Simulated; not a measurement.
Program: an electronic-structure code.

Input file:

```yaml
crystal:
  periodic: [false, false, false]
  atoms:
    - { symbol: Zn, position_ang: [0.239591, -0.307043, -0.449325] }
    - { symbol: Si, position_ang: [1.875175, 0.500399, 1.06658] }
    - { symbol: O, position_ang: [-0.430052, -1.186813, -1.934142] }
    - { symbol: H, position_ang: [-2.269999, 1.077765, -0.171121] }
    - { symbol: "N", position_ang: [-1.908995, 0.117021, -0.095906] }
    - { symbol: H, position_ang: [3.284267, 0.033717, 0.770725] }
    - { symbol: H, position_ang: [1.9463, 2.014514, 1.091176] }
    - { symbol: H, position_ang: [1.607522, 0.094014, 2.50233] }
    - { symbol: H, position_ang: [0.219744, -1.622226, -2.512628] }
    - { symbol: H, position_ang: [-2.398641, -0.327592, 0.692723] }
    - { symbol: H, position_ang: [-2.164812, -0.393759, -0.960409] }
magnetization:
  spin_polarized: true
basis:
  gaussian: { orbitals: def2-SVP }
hamiltonian:
  xc: revpbe
neb:
  order_check: false
  images: 5
  f_tol: 0.03
  max_iterations: 8
  spring: 0.5
  final_atoms:
    - { symbol: Zn, position_ang: [0.239591, -0.307043, -0.449325] }
    - { symbol: Si, position_ang: [1.875175, 0.500399, 1.06658] }
    - { symbol: O, position_ang: [-0.430052, -1.186813, -1.934142] }
    - { symbol: H, position_ang: [-2.269999, 1.077765, -0.171121] }
    - { symbol: "N", position_ang: [-1.908995, 0.117021, -0.095906] }
    - { symbol: H, position_ang: [3.284267, 0.033717, 0.770725] }
    - { symbol: H, position_ang: [1.9463, 2.014514, 1.091176] }
    - { symbol: H, position_ang: [1.607522, 0.094014, 2.50233] }
    - { symbol: H, position_ang: [0.219744, -1.622226, -2.512628] }
    - { symbol: H, position_ang: [-2.398641, -0.327592, 0.692723] }
    - { symbol: H, position_ang: [-2.164812, -0.393759, -0.960409] }
  initial_path: idpp
```

Command:

```bash
$ dft run input.yaml --threads 4 --pin off --max-ram 5120MiB --backend cpu --events-out ev --progress --plain --runs-dir out
```

**Question.** Does this input run?

**Answer.** The program refused the input.

```
Error: invalid value for `neb.final_atoms`: is identical to crystal.atoms — the two endpoints must differ for a path to exist
```

The revPBE/def2-SVP path search behind this (11 atoms in its input) lasted 0.04 s of wall time on 4 threads of Arm Neoverse N1. The host was shared, and the program was a development build.
